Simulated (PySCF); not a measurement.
Species: C7H16P2.
Atom-mapped SMILES: `[CH3:1][CH:2]([CH3:3])[P:4]([CH2:5][PH2:6])[CH:7]1[CH2:8][CH2:9]1`

Structure used (GFN2-xTB), in Å, numbered top down from 1:
```
atom  x, y, z in Å
C1    -2.423   -0.395   -0.188
C2    -1.308    0.626    0.011
C3    -1.833    1.884    0.692
P4     0.047   -0.166    1.035
C5     1.319    1.200    1.006
P6     1.532    2.142   -0.591
C7     0.771   -1.211   -0.291
C8     0.537   -2.694   -0.249
C9     1.883   -2.147    0.088
H10   -2.042   -1.299   -0.661
H11   -2.855   -0.668    0.774
H12   -3.211    0.017   -0.816
H13   -0.878    0.897   -0.964
H14   -2.698    2.267    0.155
H15   -1.071    2.662    0.705
H16   -2.131    1.669    1.717
H17    2.273    0.760    1.312
H18    1.027    1.926    1.773
H19    2.361    1.206   -1.205
H20    2.632    2.864   -0.127
H21    0.822   -0.741   -1.271
H22    0.410   -3.220   -1.184
H23   -0.062   -3.089    0.558
H24    2.693   -2.291   -0.613
H25    2.194   -2.175    1.123
```

Definitions: NICS(0) = −σiso at the ring centroid; NICS(1) = −σiso and NICS(1)zz = −σzz at ±1 Å along the ring normal z. Level: GIAO PBE0/pcSseg-1 (PySCF, non-relativistic, gas phase) on the GFN2-xTB geometry, one conformer.

Ring bond lengths (Å), with Mayer bond orders in brackets: C7–C8 1.502 (0.95), C8–C9 1.492 (0.99), C9–C7 1.502 (0.94).

Q: What do the NICS probes read (ppm)?

A: 
| ring | type | NICS(0) | NICS(1), two faces | NICS(1)zz, two faces | rms pucker (Å) | centre to ring atoms, mean (Å) |
| --- | --- | --- | --- | --- | --- | --- |
| C7–C8–C9 | 3-membered carbocycle; formal bonds all single | -44.7 | -8.9 / -8.7 | -21.6 / -23.5 | 0.00 | 0.87 |

Q: What do they say, and how far can they be read as aromaticity?

A: 
- C7–C8–C9: mean NICS(1)zz -22.6 ppm, shielded. C7, C8, C9 have four or more neighbours; no verdict on aromaticity is drawn. NICS(0) lies 36 ppm below the mean NICS(1).

Q: What is the mean of the two in-plane components of NICS at the first NICS(1) probe listed for ring C7–C8–C9, 1 Å off the ring?

A: The isotropic value is a third of the trace: (3 × -8.9 − (-21.6))/2 = -2.6 ppm.

Q: List the ring angles and the Hirshfeld charges of the ring atoms.

A: 
- C7–C8–C9: C7 59.5° (-0.091 e), C8 60.2° (-0.090 e), C9 60.2° (-0.091 e); sum 180.0° against 180° for a flat convex ring.

Run time: the PBE0/pcSseg-1 NMR shielding run behind this (25 atoms in its input) took 2.7 min of wall time on one thread (processor not recorded).
